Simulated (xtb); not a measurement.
xtb input (GFN2-xTB):

```bash
xtb mol.xyz --gfn 2 --ohess tight --chrg 0 --uhf 1
```
mol.xyz:
```
6

O     -0.69694697    -0.21991490    -1.52078829
Si    -0.03673134     0.01323066    -0.03713515
O      1.55414818    -0.29580063    -0.20384471
F     -0.61796834    -1.00719353     1.08077255
F     -0.36688178     1.42416181     0.50275547
H      2.11445509     0.20629244    -0.76377863
```

Output:

```
           -------------------------------------------------
          |                Calculation Setup                |
           -------------------------------------------------

           -------------------------------------------------
          |                 G F N 2 - x T B                 |
           -------------------------------------------------

        Reference                      10.1021/acs.jctc.8b01176
      * Hamiltonian:
        H0-scaling (s, p, d)           1.850000    2.230000    2.230000
        zeta-weighting                 0.500000
      * Dispersion:
        s8                             2.700000
        a1                             0.520000
        a2                             5.000000
        s9                             5.000000
      * Repulsion:
        kExp                           1.500000    1.000000
        rExp                           1.000000
      * Coulomb:
        alpha                          2.000000
        third order                    shell-resolved
        anisotropic                    true
        a3                             3.000000
        a5                             4.000000
        cn-shift                       1.200000
        cn-exp                         4.000000
        max-rad                        5.000000

          ...................................................
          :                      SETUP                      :
          :.................................................:
          :  # basis functions                  27          :
          :  # atomic orbitals                  26          :
          :  # shells                           12          :
          :  # electrons                        31          :
          :  max. iterations                   250          :
          :  Hamiltonian                  GFN2-xTB          :
          :  restarted?                      false          :
          :  GBSA solvation                  false          :
          :  PC potential                    false          :
          :  electronic temp.          300.0000000     K    :
          :  accuracy                    1.0000000          :
          :  -> integral cutoff          0.2500000E+02      :
          :  -> integral neglect         0.1000000E-07      :
          :  -> SCF convergence          0.1000000E-05 Eh   :
          :  -> wf. convergence          0.1000000E-03 e    :
          :  Broyden damping             0.4000000          :
          :  net charge                          0          :
          :  unpaired electrons                  1          :
          ...................................................

 iter      E             dE          RMSdq      gap      omega  full diag
   1    -19.9565516 -0.199566E+02  0.777E+00   11.22       0.0  T
   2    -19.9836836 -0.271319E-01  0.514E+00   10.13       1.0  T
   3    -19.9267965  0.568871E-01  0.347E+00   10.56       1.0  T
   4    -19.9836385 -0.568420E-01  0.238E+00    9.81       1.0  T
   5    -19.9925141 -0.887566E-02  0.126E+00   10.04       1.0  T
   6    -19.9983964 -0.588224E-02  0.554E-01   10.27       1.0  T
[...]
rotational constants/cm⁻¹ :        0.1561097E+00   0.1382377E+00   0.1262357E+00

 * 4 selected distances

     #   Z          #   Z                                           value/Å
     2  14 Si       3   8 O                                       1.6377383 (max)
     2  14 Si       4   9 F                                       1.5761106
     2  14 Si       5   9 F                                       1.5851956
     3   8 O        6   1 H                                       0.9571814 (min)

 * 3 distinct bonds (by element types)

   Z      Z             #   av. dist./Å        max./Å        min./Å
   1 H    8 O           1     0.9571814     0.9571814     0.9571814
   8 O   14 Si          1     1.6377383     1.6377383     1.6377383
   9 F   14 Si          2     1.5806531     1.5851956     1.5761106

           -------------------------------------------------
          |               Frequency Printout                |
           -------------------------------------------------
 projected vibrational frequencies (cm⁻¹)
eigval :       -0.00    -0.00    -0.00    -0.00     0.00     0.00
eigval :      163.16   186.82   216.88   265.35   281.05   293.64
eigval :      753.96   769.97   848.74   947.10  1118.46  3610.49
 reduced masses (amu)
   1: 16.86   2: 19.30   3: 20.00   4: 17.90   5: 19.90   6: 18.68   7:  8.39   8: 16.34
Molecule has no symmetry elements
It seems to be the C1 point group
   9: 12.33  10: 20.00  11: 20.02  12: 18.97  13:  3.23  14: 18.16  15: 20.43  16: 22.98
  17: 21.89  18:  1.90
 IR intensities (km·mol⁻¹)
   1:  1.71   2:  1.26   3:  1.23   4:  0.54   5:  0.65   6:  0.20   7: 60.94   8:  4.35
   9: 40.01  10: 69.11  11: 34.10  12:129.17  13:195.64  14: 19.25  15: 71.02  16:302.53
  17:259.74  18:111.16
 Raman intensities (Ä⁴*amu⁻¹)
   1:  0.00   2:  0.00   3:  0.00   4:  0.00   5:  0.00   6:  0.00   7:  0.00   8:  0.00
   9:  0.00  10:  0.00  11:  0.00  12:  0.00  13:  0.00  14:  0.00  15:  0.00  16:  0.00
  17:  0.00  18:  0.00
 output can be read by thermo (or use thermo option).
 writing <g98.out> molden fake output.
 recommended (thermochemical) frequency scaling factor: 1.0
           -------------------------------------------------
          |             Thermodynamic Functions             |
           -------------------------------------------------

c1  symmetry found (for desy threshold:  0.10E+00) used in thermo

          ...................................................
          :                      SETUP                      :
          :.................................................:
          :  # frequencies                          12      :
          :  # imaginary freq.                       0      :
          :  linear?                             false      :
          :  only rotor calc.                    false      :
          :  symmetry                               c1      :
          :  rotational number                       1      :
          :  scaling factor                  1.0000000      :
          :  rotor cutoff                   50.0000000 cm⁻¹ :
          :  imag. cutoff                  -20.0000000 cm⁻¹ :
          :.................................................:

    mode    ω/cm⁻¹     T·S(HO)/kcal·mol⁻¹    T·S(FR)/kcal·mol⁻¹   T·S(vib)
   ------------------------------------------------------------------------
       1    163.16    -0.74921 ( 99.13%)    -0.70594 (  0.87%)    -0.74883
       2    186.82    -0.67357 ( 99.49%)    -0.66585 (  0.51%)    -0.67353
       3    216.88    -0.59183 ( 99.72%)    -0.62168 (  0.28%)    -0.59191
       4    265.35    -0.48488 ( 99.87%)    -0.56196 (  0.13%)    -0.48497
       5    281.05    -0.45536 ( 99.90%)    -0.54494 (  0.10%)    -0.45545
       6    293.64    -0.43319 ( 99.92%)    -0.53197 (  0.08%)    -0.43327
   ------------------------------------------------------------------------

   temp. (K)  partition function   enthalpy   heat capacity  entropy
                                   cal/mol     cal/K/mol   cal/K/mol   J/K/mol
 298.15  VIB   12.7                 2126.763     13.384     12.190
         ROT  0.101E+06              888.752      2.981     25.886
         INT  0.129E+07             3015.516     16.364     38.075
         TR   0.954E+27             1481.254      4.968     39.673
         TOT                        4496.7697    21.3326    77.7482   325.2984

       T/K    H(0)-H(T)+PV         H(T)/Eh          T*S/Eh         G(T)/Eh
   ------------------------------------------------------------------------
    298.15    0.716606E-02    0.287075E-01    0.369407E-01   -0.823316E-02
   ------------------------------------------------------------------------

         :::::::::::::::::::::::::::::::::::::::::::::::::::::
         ::                  THERMODYNAMIC                  ::
         :::::::::::::::::::::::::::::::::::::::::::::::::::::
         :: total free energy         -19.938348058487 Eh   ::
         ::.................................................::
         :: total energy              -19.930114900124 Eh   ::
         :: zero point energy           0.021541458709 Eh   ::
         :: G(RRHO) w/o ZPVE           -0.029774617071 Eh   ::
         :: G(RRHO) contrib.           -0.008233158363 Eh   ::
         :::::::::::::::::::::::::::::::::::::::::::::::::::::

optimized geometry written to: xtbopt.xyz

           -------------------------------------------------
          | TOTAL ENERGY              -19.930114900124 Eh   |
          | TOTAL ENTHALPY            -19.901407382808 Eh   |
Note: The following floating-point exceptions are signalling: IEEE_DENORMAL
normal termination of xtb
          | TOTAL FREE ENERGY         -19.938348058487 Eh   |
          | GRADIENT NORM               0.000266835403 Eh/α |
          | HOMO-LUMO GAP               9.882849281603 eV   |
           -------------------------------------------------

------------------------------------------------------------------------
------------------------------------------------------------------------
 total:
 SCF:
 ANC optimizer:
 analytical hessian:
```
